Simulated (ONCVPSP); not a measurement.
# Building the ONCV potential for tin (PBE, scalar-relativistic).

```
Element                 : Sn (Z = 50)
Generator               : ONCVPSP 4.0.1
Type                    : optimised norm-conserving Vanderbilt (ONCV)
Functional              : PBE
Relativity              : scalar-relativistic
Frozen core             : [Ar] 3d10
Valence charge          : 22
Reference configuration : 4s2 4p6 4d10 5s2 5p1 (charge +1)
Partial waves           : 4s+5s: rc 1.10 bohr, ncon 3, nbas 8, qcut 10.7 1/bohr, 2 projectors; 4p+5p: rc 1.25 bohr, ncon 4, nbas 6, qcut 11.7 1/bohr, 2 projectors; 4d: rc 1.10 bohr, ncon 5, nbas 9, qcut 14.2 1/bohr, local
Local potential         : the d channel
Core correction         : Teter function, fcfact 3.75, rcfact 1
```

All-electron outer shells of the reference configuration (PBE, scalar-relativistic, ld1.x):

| shell | level (eV) | outermost node (bohr) | outermost maximum (bohr) |
| --- | --- | --- | --- |
| 3p | -706.82 | 0.14 | 0.30 |
| 3d | -481.43 | – | 0.25 |
| 4s | -141.92 | 0.40 | 0.74 |
| 4p | -97.69 | 0.41 | 0.79 |
| 4d | -33.81 | 0.39 | 0.88 |
| 5s | -17.81 | 0.98 | 1.99 |
| 5p | -10.25 | 1.08 | 2.43 |

Does this generation succeed?

No. ONCVPSP 4.0.1 stopped with "test_data: must have ncon+3 <= nbas <= ncon+5, l= 1": the input breaks a rule of the program on the basis size: nbas must lie between ncon + 3 and ncon + 5.

Timing: the ONCVPSP run behind this lasted 0.01 s of wall time on one thread (processor not recorded).
